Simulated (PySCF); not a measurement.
## Po: electron affinity

Po⁻ [Xe] 4f14 5d10 6s2 6p5 (2P) → Po [Xe] 4f14 5d10 6s2 6p4 (3P), as a difference of total energies. All numbers are calculated (PySCF 2.14, the spin-free X2C one-electron Hamiltonian (Gaussian nucleus), in aug-cc-pVQZ-DK3). Correlated levels: valence: [Xe] 4f14 5d10 frozen. The calculations carry no spin-orbit coupling.

```tsv
method	electron affinity (eV)
UHF	0.922
MP2 (valence)	1.781
SCS-MP2 (valence)	1.796
CCSD (valence)	1.794
CCSD(T) (valence)	1.866
```

How much does correlation contribute at CCSD(T) (valence)?

1.866 − (0.922) = 0.944 eV, measured against UHF.

Spin-orbit coupling is strong in these open shells (close to jj coupling). The scalar numbers leave it out and a first-order estimate fails, so it can dominate the gap to the real levels.
